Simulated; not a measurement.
C3H11B, closed shell: at the start structure of a reaction step.

in.yaml

```yaml
crystal:
  periodic: [false, false, false]
  atoms:
    - {symbol: B, position_ang: [-0.670633, 1.099355, 0.664714]}
    - {symbol: C, position_ang: [0.213878, 0.057345, 1.393142]}
    - {symbol: C, position_ang: [-0.115716, -1.419412, 1.226309]}
    - {symbol: H, position_ang: [-1.771598, 0.819200, 0.278384]}
    - {symbol: H, position_ang: [-0.303727, 2.236300, 0.562754]}
    - {symbol: H, position_ang: [1.283312, 0.269908, -1.659816]}
    - {symbol: C, position_ang: [0.387156, 0.399173, -2.266195]}
    - {symbol: H, position_ang: [0.045848, 0.361216, 2.446808]}
    - {symbol: H, position_ang: [1.281627, 0.254733, 1.246111]}
    - {symbol: H, position_ang: [0.094054, -1.752779, 0.207073]}
    - {symbol: H, position_ang: [0.465562, -2.051268, 1.902448]}
    - {symbol: H, position_ang: [-1.174627, -1.609946, 1.416839]}
    - {symbol: H, position_ang: [-0.156513, 1.286417, -1.937701]}
    - {symbol: H, position_ang: [-0.251946, -0.478033, -2.171197]}
    - {symbol: H, position_ang: [0.673521, 0.527791, -3.309774]}
basis:
  gaussian: {orbitals: def2-TZVPP}
hamiltonian: {xc: {name: B3LYP}, dispersion: d4}
```

Launched with

```bash
dft run in.yaml --threads 4 --pin off --events-out ev --progress --plain --max-ram 9574MiB
```

The run's output:

```
Functional definition: B3LYP
  name "B3LYP"
  cite "Stephens, Devlin, Chabalowski & Frisch, J. Phys. Chem. 98, 11623 (1994) doi:10.1021/j100096a001"
  cite "Becke, Phys. Rev. A 38, 3098 (1988) doi:10.1103/PhysRevA.38.3098"
  cite "Lee, Yang & Parr, Phys. Rev. B 37, 785 (1988) doi:10.1103/PhysRevB.37.785"
  cite "Vosko, Wilk & Nusair, Can. J. Phys. 58, 1200 (1980) doi:10.1139/p80-159"
  parameter a0 = 0.2
  parameter ax = 0.72
  parameter ac = 0.81
  exchange = (1 - a0 - ax)*slater_x + ax*b88_x + a0*exact_x
  correlation = (1 - ac)*vwn_rpa_c + ac*lyp_c
1358 factors; their error is unknown
mean field evaluation 1: about -3954.4620 eV, gradient 7.8e1 eV
mean field evaluation 2: about -3946.1900 eV, gradient 9.2e1 eV
mean field evaluation 4: about -3968.5024 eV, gradient 4.0e0 eV
mean field evaluation 8: about -3968.5392 eV, gradient 2.7e-2 eV
mean field evaluation 16: about -3968.5132 eV, gradient 5.1e-5 eV
mean field -3968.51323225 eV, -145.8401713304 hartree, gradient 5.1e-5 eV, S^2 0.000000; 0 other end points of the search recorded, 0 dependent functions left out
reference -3968.51354975 eV, -145.8401829983 hartree; 17, 17 occupied and 261, 261 virtual orbitals, 1358 factors
Total energy: -3968.84046183 eV, -145.8521967957 hartree
```

The run took about 2.5 s on 4 CPU threads of an Arm Neoverse V1 (shared host).
